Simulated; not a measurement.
Values are calculated unless marked as measured or tabulated.
Isoelectronic series with 24 electrons, each ion in its NIST ground configuration. Level of theory: Dirac Kohn-Sham, PBEsol, spin-unpolarised, spherical densities, finite nucleus; open shells fill j = l - 1/2 first; Fermi nuclear charge, rms radius of each element as measured or else 0.836 A^(1/3) + 0.57 fm (a radial shooting solver on a logarithmic mesh with Libxc functionals). Total energies (hartree) and mean radii <r> (bohr) (* marks an orbital that is empty in some or all of the ions):

| ion | configuration | E (hartree) | 3d5/2 | 3d3/2 | 4s1/2* | 3p3/2 |
|---|---|---|---|---|---|---|
| Cr | [Ar] 3d5 4s1 | -1049.47105 | 1.523 | 1.511 | 3.418 | 0.9699 |
| Cu5+ | [Ar] 3d6 | -1645.80477 | 0.7644 | 0.7613 | 1.778 | 0.7172 |
| Se10+ | [Ar] 3d6 | -2388.69893 | 0.5395 | 0.5369 | 1.243 | 0.5556 |
| Ru20+ | [Ar] 3d6 | -4322.63838 | 0.3493 | 0.3466 | 0.7919 | 0.3819 |
| In25+ | [Ar] 3d6 | -5520.77200 | 0.2981 | 0.2952 | 0.6710 | 0.3300 |
| Xe30+ | [Ar] 3d6 | -6879.13710 | 0.2602 | 0.2571 | 0.5815 | 0.2904 |
| Pr35+ | [Ar] 3d6 | -8403.5005 | 0.2309 | 0.2276 | 0.5123 | 0.2591 |
| Gd40+ | [Ar] 3d6 | -10100.6800 | 0.2076 | 0.2041 | 0.4569 | 0.2337 |
| Tm45+ | [Ar] 3d6 | -11978.9460 | 0.1885 | 0.1848 | 0.4115 | 0.2127 |
| W50+ | [Ar] 3d6 | -14048.0073 | 0.1726 | 0.1687 | 0.3734 | 0.1949 |
| Au55+ | [Ar] 3d6 | -16319.7244 | 0.1592 | 0.1551 | 0.3409 | 0.1798 |
| Po60+ | [Ar] 3d6 | -18808.2247 | 0.1477 | 0.1433 | 0.3128 | 0.1667 |
| Ac65+ | [Ar] 3d6 | -21531.0022 | 0.1377 | 0.1331 | 0.2881 | 0.1553 |
| Pu70+ | [Ar] 3d6 | -24508.9068 | 0.1290 | 0.1241 | 0.2662 | 0.1452 |
| Es75+ | [Ar] 3d6 | -27771.0325 | 0.1212 | 0.1161 | 0.2465 | 0.1362 |
| Rf80+ | [Ar] 3d6 | -31349.2991 | 0.1144 | 0.1090 | 0.2286 | 0.1281 |
| Mt85+ | [Ar] 3d6 | -35289.4281 | 0.1082 | 0.1025 | 0.2123 | 0.1208 |

3d5/2 drops below 4s1/2 between Cr and Cu5+. 3d3/2 drops below 4s1/2 between Cr and Cu5+.

Time and hardware: 17 timed runs behind this took 0.09 to 0.14 s of wall time each (median 0.1 s), on one thread (processor not recorded).
